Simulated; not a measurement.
Computed with an electronic-structure code on PBE0-D4/def2-TZVP structures; ΔE is electronic, products minus reactants. CCSD(T)/CBS adds triple-zeta CCSD(T) − MP2 to the extrapolated MP2 energy (def2 sets, frozen cores). DFT in def2-TZVPP. B3LYP here is the variant with VWN-RPA as its local correlation; programs differ in this. Each species was taken in one conformer, which may not be the lowest.

`[SiH3]SC[SiH2]Cl` + `CC(=N)O` → `N=C(O)C[SiH2]Cl` + `CS[SiH3]`  (formal exchange of groups at the Si–C bond)

Task: Is it downhill or uphill in electronic energy at CCSD(T)/CBS, and by how much? (Best estimate.)

Result: the program gave: Nearly level: ΔE = -2.4 kJ/mol.

Task: What do these levels give: B2PLYP, PBE, B3LYP, CCSD/def2-TZVPP, CCSD(T)/def2-TZVPP, MP2/CBS(def2)? (Best estimate.)

Result: Computed: B2PLYP -6.3, PBE -6.5, B3LYP -7.9, CCSD/def2-TZVPP -5.6, CCSD(T)/def2-TZVPP -4.7, MP2/CBS(def2) -2.0 kJ/mol.

Largest T1 diagnostic among the species: 0.013.

In def2-TZVPP, CCSD(T) changes the Hartree–Fock value by +5.0 kJ/mol (the triples alone add +0.9 kJ/mol) and MP2 changes it by +5.4 kJ/mol. The D4 term adds +6.4 kJ/mol with B3LYP and +3.6 kJ/mol with PBE0; it sums over pairs of atoms, weighted by their polarisabilities, and B3LYP, whose exchange is more repulsive, gets the larger term.

Wall-clock times of runs on species here (9 to 12 atoms): PBE0-D4/def2-TZVPP single point (4 runs), 1.2 to 6 s each on 2 to 4 threads, plus one NVIDIA H100 GPU for one of the runs; PBE0-D4/def2-TZVP vibrational analysis (2 runs), 39 to 94 s each on 2 to 4 threads. They ran on various AMD EPYC, Arm Neoverse and Intel Xeon processors. The hosts and some GPUs were shared, and the program was a development build.
